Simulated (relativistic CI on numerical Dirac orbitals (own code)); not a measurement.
Method of calculation: Dirac-Coulomb-Breit CI, orbitals from a KLI potential per configuration, model QED, unscaled Slater integrals (own radial code, finite nucleus).

The strongest absorption lines from the ground level of an ion, among the configurations computed and to levels below about 613 eV (vacuum wavelength in nm, gf): 2.0301 (0.018), 2.0424 (0.18), 2.0854 (0.078), 2.1420 (0.0076), 2.1906 (8.8), 2.2958 (3.7), 2.3250 (0.038), 2.3371 (0.23).

Q: Which ion is it?
A. Db⁴⁸⁺
B. Mc⁵⁶⁺
C. Ds⁵³⁺
D. Mc⁵⁸⁺

A: D. Mc⁵⁸⁺ has 57 electrons and the ground level 4s²4p⁶4d¹⁰4f¹¹ ⁴I°15/2; the strongest line goes to 4s²4p⁶4d⁹4f¹² ⁴H13/2. The pattern of lines fixes the number of electrons, and along that sequence the line energies rise steadily with the charge (about as its square where n changes within one kind of shell, about linearly where n is kept but much faster in heavy ions where fine structure, which grows about as Z⁴, sets the gap, and irregularly where shells cross), which fixes Z. Configurations outside the model, such as inner-shell arrays, can give stronger lines. At this charge energies of transitions that change n are usually good to better than 1 %, and those within a shell (Δn = 0) to a few per cent.

LS names give the leading component of a level, which can be under half, so a name can repeat, a term be missing and a line seem to break the LS rules.

Run time: the run behind this needed 2.9 s of wall time on one thread (processor not recorded).
